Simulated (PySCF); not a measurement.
Predicted microwave data (PBE0/def2-SVPD in PySCF (dipole) on a GFN2-xTB geometry, gas phase) for one isomer of C4H10O2Si:

- Rotational constants: A = 8009, B = 864.5, C = 799.1 MHz
- Dipole components: |μa| = 0.17 D, |μb| = 1.72 D, |μc| = 0.00 D
- Inertial defect: -15.24 u·Å²
- κ: -0.98

**Question.** Which structure is it? (One computed conformer of each.)
A. `[CH3:1][CH2:2][CH2:3][C:4](=[O:5])[O:6][SiH3:7]` with C1–C2–C3–C4 180°, C2–C3–C4–O5 0°, C3–C4–O6–Si7 180°
B. `[CH3:1][Si:2]([CH3:3])([CH3:4])[O:5][CH:6]=[O:7]` with Si2–O5–C6–O7 0°
C. `[CH3:1][CH2:2][C:3](=[O:4])[O:5][CH2:6][SiH3:7]` with C1–C2–C3–O4 -37°, C2–C3–O5–C6 178°, C3–O5–C6–Si7 3°

**Answer.** A. It is CCCC(=O)O[SiH3], a near-prolate asymmetric top, point group Cs. The candidates at the same level (rigid rotor, commonest isotopes):

```
         SMILES  A (MHz)  B (MHz)  C (MHz)  μa (D)  μb (D)  μc (D)  Δ (u·Å²)  point group                        rotor
C[Si](C)(C)OC=O     2842     1556     1513    2.14    0.77    0.00   -168.58           Cs  near-prolate asymmetric top
CCC(=O)OC[SiH3]     4895     1251     1049    2.06    1.77    0.00    -25.48           C1               asymmetric top
CCCC(=O)O[SiH3]     8009    864.5    799.1    0.17    1.72    0.00    -15.24           Cs  near-prolate asymmetric top
```

`CCC(=O)OC[SiH3]` has B 45 % too high; `C[Si](C)(C)OC=O` has C 89 % too high. In the right answer the mirror of this Cs structure is the ab plane, so μc vanishes by symmetry. No structure here is proved a minimum.

Timing: 3 timed runs behind this (TDDFT PBE0/def2-SVPD; inputs of 17 atoms) took 42 to 80 s of wall time each, on one thread of Arm Neoverse V1 or Arm Neoverse V2 (where recorded). Some hosts were shared with other jobs.
